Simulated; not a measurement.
Reaction (ligand exchange at the Si–N bond): `CO[Si](N)(O)[SiH3]` + HBr → `CO[Si](O)([SiH3])Br` + NH₃

Isolated molecules relaxed with PBE0-D4/def2-TZVP; ΔE leaves out vibrations. CCSD(T)/CBS is the MP2 limit (def2-TZVPP, def2-QZVPP) plus CCSD(T) − MP2 in def2-TZVPP, frozen cores. This one scheme is used for every species. Functionals use def2-TZVPP. For Br outer-core shells are correlated without core-valence functions, which leaves a few kJ/mol of doubt a bond. Scalar relativity is left out up to krypton. Each species was taken in one conformer, which may not be the lowest.

```
             level  ΔE (kJ/mol)  difference from CCSD(T)/CBS
         r2SCAN-D4        -44.4                          1.5
           PBE0-D4        -46.9                         -1.0
           ωB97X-V        -42.4                          3.5
               PBE        -46.0                         -0.1
              PBE0        -45.6                          0.3
SCS-MP2/def2-TZVPP        -42.4                          3.5
   CCSD/def2-TZVPP        -38.5                          7.4
    MP2/def2-QZVPP        -49.1                         -3.2
SCS-MP2/def2-QZVPP        -45.2                          0.7
     MP2/CBS(def2)        -52.1                         -6.2
       CCSD(T)/CBS        -45.9                            0
```

Largest T1 diagnostic among the species: 0.012.

CCSD(T)/CBS has its own doubt, a few kJ/mol and more with outer-core shells, so smaller differences from it don't rank the levels.

Wall-clock times of runs on species here (2 to 15 atoms): PBE0-D4/def2-TZVPP single point (4 runs), 0.46 to 8 s each on 2 threads, plus one NVIDIA H100 GPU for 2 of the runs; PBE0-D4/def2-TZVP relaxation (4 runs), 2.4 to 68 s each on 2 threads, plus one NVIDIA H100 GPU for 2 of the runs. The processor was AMD EPYC 7R13. The hosts and some GPUs were shared, so the times are rough. The program was a development build.
